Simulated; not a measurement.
Computed with an electronic-structure code on PBE0-D4/def2-TZVP structures; ΔE is electronic, products minus reactants. CBS: MP2 limit from def2 TZ/QZ plus the TZ coupled-cluster correction, frozen cores. This one scheme is used for every species. Functionals use def2-TZVPP. B3LYP here is the variant with VWN-RPA as its local correlation; programs differ in this. def2 core potentials past Kr. For In outer-core shells are correlated without core-valence functions, which leaves a few kJ/mol of doubt a bond. Each species was taken in one conformer, which may not be the lowest.

Reaction (ligand exchange at the In–O bond): `FB[O][InH2]` + tert-butylamine → `CC(C)(C)[NH][InH2]` + `OBF`

(1) Is it downhill or uphill in electronic energy at CCSD(T)/CBS, and by how much? (An estimate is asked.)

(2) What do these levels give: revPBE-D4, PBE0-D4, B3LYP-D4, BHLYP-D4, CAM-B3LYP-D4, ωB97X-V, PBE, BLYP, PBE0, CAM-B3LYP, CCSD/def2-SVP, HF/CBS(def2)? (Best estimate.)

Largest T1 diagnostic among the species: 0.016.

Answers

(1) The calculation gave: Uphill: ΔE = +38.4 kJ/mol.

(2) Computed: revPBE-D4 34.8, PBE0-D4 37.6, B3LYP-D4 38.5, BHLYP-D4 42.1, CAM-B3LYP-D4 41.5, ωB97X-V 45.0, PBE 40.8, BLYP 45.9, PBE0 42.4, CAM-B3LYP 46.7, CCSD/def2-SVP 44.2, HF/CBS(def2) 57.0 kJ/mol.

The D4 term adds −8.1 kJ/mol with B3LYP and −4.8 kJ/mol with PBE0; it sums over pairs of atoms, weighted by their polarisabilities, and B3LYP, whose exchange is more repulsive, gets the larger term. Leaving LDA and LC-ωPBE aside and taking each functional with its dispersion term where it has one, the values, not all of them listed here, spread over 10.7 kJ/mol, from revPBE-D4 to B97M-V. LDA lies −12.6 kJ/mol from PBE without D4.

Wall-clock times of runs on species here (5 to 18 atoms): revPBE-D4/def2-TZVPP single point (4 runs), 1.4 to 3.9 s each on 2 to 4 threads, plus one NVIDIA H100 GPU for one of the runs; PBE0-D4/def2-TZVP vibrational analysis (3 runs), 33 s to 5.1 min each on 2 to 4 threads. The processor was Arm Neoverse N1 (where recorded). Some hosts and some GPUs were shared with other jobs. The program was a development build.
